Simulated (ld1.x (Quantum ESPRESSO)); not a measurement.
**Pseudopotential generation for Fr: RRKJ, PBE, scalar-relativistic.**

| Quantity | Value |
| --- | --- |
| Element | francium |
| Generator | ld1.x (Quantum ESPRESSO) 7.5 |
| Type | norm-conserving RRKJ (Kleinman–Bylander form) |
| Functional | PBE |
| Relativity | scalar-relativistic |
| Frozen core | [Xe] 4f14 5d10 |
| Valence charge | 9 |
| Reference configuration | 6s2 6p6 6d0 7s0 7p0 (charge +1) |
| Partial waves | 6s (bound): rc 2.90 bohr; 6p (bound): rc 2.75 bohr; 6d (bound, empty): rc 4.20 bohr |
| Local potential | all-electron potential smoothed inside 2.35 bohr (lloc = -1) |
| Core correction | a·sin(br)/r model core inside 2.75 bohr |
| rho0 | 0.005 |

All-electron outer shells of the reference configuration (PBE, scalar-relativistic, ld1.x):

```csv
shell,level (eV),outermost node (bohr),outermost maximum (bohr)
5d,-62.92,0.47,0.90
6s,-33.74,0.88,1.58
6p,-17.41,1.01,1.93
7s,-5.94,2.10,4.14
6d,-4.06,1.28,3.27
7p,-3.34,2.70,5.52
```

Results:

```
Cutoffs needed           : 18 Ry and 21 Ry (the cutoffs (Ry, on a coarse ladder) from which the occupation-weighted sum of valence levels, in a spherical-Bessel basis at the reference potential, stays within 10 and 1 mRy of its value at 400 Ry)
Ghost test               : no extra level below or beside the all-electron valence levels (s, p, d, f tested) (spherical-Bessel basis up to 400 Ry, 20 bohr box)
Largest excitation error : +82 meV (all-electron minus pseudo) for 6s1 6p6 6d0 7s1 7p0, out of 7 test configurations
```

Generation and tests took about 2.2 s on one core of a shared server CPU.
